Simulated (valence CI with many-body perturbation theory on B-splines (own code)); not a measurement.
Ts¹¹⁰⁺: calculated level list

Level of theory: configuration interaction combined with many-body perturbation theory (CI+MBPT): five valence electrons over a frozen Dirac-Fock core [He], a basis of 11 s, 11 p, 10 d, 8 f, 5 g, 2 h functions for each j, with the one-electron correlation potential Σ1 (screened to all orders), the two-electron term Σ2, the three-electron term Σ3, Breit, model QED; selected single and double excitations, second order for the rest, scaled by the run's own slope (own B-spline code, finite nucleus).

The last digits are not significant, and no measured levels were compared; by estimate large intervals hold to a few tenths of a per cent, small ones and those within an open d or f shell to about a per cent. Among the levels kept, up to 5200 cm⁻¹ of a level comes from second order outside the variational space, and about a tenth of that is noise between levels of different J, which matters for small intervals. The start configuration was taken from a lighter ion of the sequence.

Levels 46 to 90 of 107, with energies above the lowest level, (2s^2 2p1/2^2 2p3/2) J=3/2. "Leading %" is the weight of the configuration and term that name the level; weights of strongly mixed levels are sums over their largest components and can fall short, so below about 35 % the name and the second component can differ from the true leading terms, or belong to a minority configuration. In the jj column 3d3/2^4 stands for four electrons in 3d with j = 3/2. Lifetimes count E1, E2, E3, M1 and M2 decay at the calculated energies, and are blank where another channel may lead or the interval is too uncertain; long ones can be off by a factor of two.

```csv
No.,Configuration,Term,J,E (eV),Leading %,Second component,Lifetime,Leading jj
46,2s2 2p2 5d,2D,5/2,37739,38,17 % 2s2 2p2 5d 4D,453 as,2s^2 2p1/2^2 5d5/2 (100 %)
47,2s2 2p2 5f,2F°,5/2,37750,43,29 % 2s2 2p2 5f 4G°,840 as,2s^2 2p1/2^2 5f5/2 (100 %)
48,2s2 2p2 5f,2F°,7/2,37828,39,17 % 2s2 2p2 5f 2G°,869 as,2s^2 2p1/2^2 5f7/2 (100 %)
49,2s2 2p2 5g,2G,7/2,37829,42,27 % 2s2 2p2 5g 4H,1.45 fs,2s^2 2p1/2^2 5g7/2 (100 %)
50,2s2 2p2 5g,2G,9/2,37875,39,17 % 2s2 2p2 5g 4F,1.50 fs,2s^2 2p1/2^2 5g9/2 (100 %)
51,2s2 2p2 3p,4D°,5/2,39089,49,37 % 2s2 2p2 3p 4P°,3.27 fs,2s^2 2p1/2 2p3/2 3p3/2 (100 %)
52,2s2 2p2 3p,2F°,7/2,39090,66,34 % 2s2 2p2 3p 4D°,3.31 fs,2s^2 2p1/2 2p3/2 3p3/2 (100 %)
53,2s2 2p2 3p,2P°,1/2,39092,38,29 % 2s2 2p2 3p 4P°,3.28 fs,2s^2 2p1/2 2p3/2 3p3/2 (100 %)
54,2s2 2p2 3p,2D°,3/2,39093,51,23 % 2s2 2p2 3p 2P°,3.29 fs,2s^2 2p1/2 2p3/2 3p3/2 (100 %)
55,2s2 2p2 3p,4S°,3/2,39150,37,20 % 2s2 2p2 3p 2D°,3.28 fs,2s^2 2p1/2 2p3/2 3p3/2 (100 %)
56,2s2 2p2 3p,2D°,5/2,39150,68,14 % 2s2 2p2 3p 2F°,3.29 fs,2s^2 2p1/2 2p3/2 3p3/2 (100 %)
57,2s2 2p2 3p,2P°,1/2,39206,87,9 % 2s2 2p2 3p 4D°,2.87 fs,2s^2 2p1/2 2p3/2 3p3/2 (100 %)
58,2s2 2p2 6s,4P,1/2,39226,45,33 % 2s2 2p2 6s 2S,1.43 fs,2s^2 2p1/2^2 6s (100 %)
59,2s2 2p2 6p,2P°,1/2,39243,48,37 % 2s2 2p2 6p 4D°,1.75 fs,2s^2 2p1/2^2 6p1/2 (100 %)
60,2s2 2p2 3d,2F,5/2,39268,45,44 % 2s2 2p2 3d 4F,738 as,2s^2 2p1/2 2p3/2 3d3/2 (100 %)
61,2s2 2p2 3d,4F,3/2,39275,42,27 % 2s2 2p2 3d 2P,189 as,2s^2 2p1/2 2p3/2 3d3/2 (100 %)
62,2s2 2p2 3d,2G,7/2,39278,59,25 % 2s2 2p2 3d 2F,1.37 fs,2s^2 2p1/2 2p3/2 3d3/2 (100 %)
63,2s2 2p2 3d,4D,1/2,39294,69,17 % 2s2 2p2 3d 2P,222 as,2s^2 2p1/2 2p3/2 3d3/2 (100 %)
64,2s2 2p2 3d,2D,5/2,39298,39,22 % 2s2 2p2 3d 2F,63.9 as,2s^2 2p1/2 2p3/2 3d3/2 (100 %)
65,2s2 2p2 3d,2D,3/2,39304,48,20 % 2s2 2p2 3d 2P,70.4 as,2s^2 2p1/2 2p3/2 3d3/2 (100 %)
66,2s2 2p2 3d,2P,1/2,39327,39,26 % 2s2 2p2 3d 2S,72.6 as,2s^2 2p1/2 2p3/2 3d3/2 (100 %)
67,2s 2p3 3p,4D,7/2,39562,52,23 % 2s 2p3 3p 6P,3.54 fs,2s 2p1/2^2 2p3/2 3p3/2 (100 %)
68,2s 2p3 3p,2P,3/2,39590,33,27 % 2s 2p3 3p 4P,1.08 fs,2s 2p1/2^2 2p3/2 3p3/2 (100 %)
69,2s 2p3 3p,4P,5/2,39623,39,20 % 2s 2p3 3p 2D,1.17 fs,2s 2p1/2^2 2p3/2 3p3/2 (100 %)
70,2s 2p3 3p,2P,1/2,39639,42,21 % 2s 2p3 3p 2S,654 as,2s 2p1/2^2 2p3/2 3p3/2 (100 %)
71,2s2 2p2 6p,2P°,3/2,39734,37,19 % 2s2 2p2 6p 4D°,6.78 fs,2s^2 2p1/2^2 6p3/2 (100 %)
72,2s 2p3 3d,4D°,5/2,39745,29,15 % 2s 2p3 3d 6D°,675 as,2s 2p1/2^2 2p3/2 3d3/2 (100 %)
73,2s2 2p2 6d,2D,3/2,39748,44,31 % 2s2 2p2 6d 4F,1.96 fs,2s^2 2p1/2^2 6d3/2 (99 %)
74,2s 2p3 3d,2F°,7/2,39752,30,21 % 2s 2p3 3d 4F°,1.08 fs,2s 2p1/2^2 2p3/2 3d3/2 (100 %)
75,2s 2p3 3d,4D°,3/2,39761,30,20 % 2s 2p3 3d 4P°,384 as,2s 2p1/2^2 2p3/2 3d3/2 (100 %)
76,2s 2p3 3p,2D,5/2,39762,35,22 % 2s 2p3 3p 4P,341 as,2s 2p1/2^2 2p3/2 3p3/2 (100 %)
77,2s 2p3 3d,4P°,1/2,39779,46,22 % 2s 2p3 3d 6D°,728 as,2s 2p1/2^2 2p3/2 3d3/2 (100 %)
78,2s 2p3 3p,2P,3/2,39799,39,23 % 2s 2p3 3p 2D,343 as,2s 2p1/2^2 2p3/2 3p3/2 (99 %)
79,2s 2p3 3p,4P,1/2,39807,36,27 % 2s 2p3 3p 2P,434 as,2s 2p1/2^2 2p3/2 3p3/2 (100 %)
80,2s2 2p2 6d,2D,5/2,39851,38,17 % 2s2 2p2 6d 4D,643 as,2s^2 2p1/2^2 6d5/2 (100 %)
81,2s2 2p2 6f,2F°,5/2,39853,41,28 % 2s2 2p2 6f 4G°,2.07 fs,2s^2 2p1/2^2 6f5/2 (96 %)
82,2s2 2p2 6f,2F°,7/2,39902,39,17 % 2s2 2p2 6f 2G°,1.50 fs,2s^2 2p1/2^2 6f7/2 (100 %)
83,2s2 2p2 6g,2G,7/2,39903,42,27 % 2s2 2p2 6g 4H,2.45 fs,2s^2 2p1/2^2 6g7/2 (100 %)
84,2s2 2p2 6g,2G,9/2,39929,39,17 % 2s2 2p2 6g 4F,2.54 fs,2s^2 2p1/2^2 6g9/2 (100 %)
85,2s2 2p2 6h,2H°,9/2,39929,42,26 % 2s2 2p2 6h 4I°,3.84 fs,2s^2 2p1/2^2 6h9/2 (100 %)
86,2s 2p3 3d,2D°,3/2,39930,42,17 % 2s 2p3 3d 4D°,238 as,2s 2p1/2^2 2p3/2 3d3/2 (100 %)
87,2s 2p3 3d,2F°,5/2,39937,37,20 % 2s 2p3 3d 4G°,294 as,2s 2p1/2^2 2p3/2 3d3/2 (96 %)
88,2s2 2p2 6h,2H°,11/2,39947,39,18 % 2s2 2p2 6h 4G°,3.91 fs,2s^2 2p1/2^2 6h11/2 (100 %)
89,2s 2p3 3d,2P°,1/2,39954,44,43 % 2s 2p3 3d 4D°,233 as,2s 2p1/2^2 2p3/2 3d3/2 (100 %)
90,2s2 2p2 3d,4D,7/2,40047,49,35 % 2s2 2p2 3d 4F,20.2 fs,2s^2 2p1/2 2p3/2 3d5/2 (100 %)
```

Time and hardware: the calculation behind this took 62 s (wall time) on one thread of Intel Xeon Platinum 8488C (Sapphire Rapids). The host was shared with other jobs.
